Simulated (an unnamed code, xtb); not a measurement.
One start relaxed at several levels (xtb for GFN2-xTB, else the unnamed code in def2-SVP; the unnamed code runs restricted): bis(trimethylsilyl) sulfide (intended: SMILES C[Si](C)(C)S[Si](C)(C)C), reference geometry (rough xTB geometry).

```xyz
27

C     -0.8174    -0.6810     3.3706
Si    -0.3447    -0.8439     1.5353
C     -1.2747    -2.3069     0.7425
C      1.5400    -1.0782     1.3669
S     -0.9935     1.0255     0.6269
Si    -0.0147     1.2147    -1.3087
C     -0.9897     2.5704    -2.2170
C      1.7967     1.7586    -1.0709
C     -0.1023    -0.4202    -2.2886
H     -1.8843    -0.5149     3.4854
H     -0.3057     0.1539     3.8376
H     -0.5590    -1.5819     3.9196
H     -0.9905    -2.4555    -0.2942
H     -2.3474    -2.1379     0.7671
H     -1.0723    -3.2307     1.2751
H      2.0745    -0.1975     1.7100
H      1.8758    -1.9204     1.9644
H      1.8324    -1.2682     0.3390
H     -2.0286     2.2866    -2.3512
H     -0.5655     2.7629    -3.1978
H     -0.9744     3.5010    -1.6597
H      2.2597     1.9978    -2.0239
H      1.8533     2.6426    -0.4433
H      2.3955     0.9843    -0.6000
H      0.2251    -0.2712    -3.3133
H     -1.1184    -0.8028    -2.3199
H      0.5304    -1.1873    -1.8518
```
Charge 0, spin multiplicity 1.

PBE started from a stationary point reached with GFN2-xTB; PBE0 started from a stationary point reached with GFN2-xTB. Bonds are judged by distance (1.2 times the sum of covalent radii, 1.32 for bridging hydrogen, 1.5 where pieces are held stiffly; atoms across a flat four-ring of two O, N, S or halogen bridges, and doubly bridged s-block atoms, are not joined).

| level | first stationary point | lowering from it (kcal/mol) | final structure | point group | C–Si bonds (Å) | S–Si bonds (Å) | C–H bonds (Å) | lowest mode (cm⁻¹) | rough cost (core-s, shared machine) |
|---|---|---|---|---|---|---|---|---|---|
| GFN2-xTB | minimum | 0.0 | same bonds | C2 | 1.901 to 1.906 | 2.176 | 1.085 to 1.086 | 41 | - |
| PBE | minimum | 0.0 | same bonds | C2 | 1.891 to 1.895 | 2.183 | 1.108 to 1.111 | 44 | 2000 (from a pre-relaxed start) |
| PBE0 | minimum | 0.0 | same bonds | C2 | ? | ? | ? | 46 | 5000 (from a pre-relaxed start) |

### Question
Estimate the withheld PBE0 entries.

### Answer

- PBE0, C–Si bonds (Å): 1.878 to 1.882
- PBE0, S–Si bonds (Å): 2.167
- PBE0, C–H bonds (Å): 1.100 to 1.103
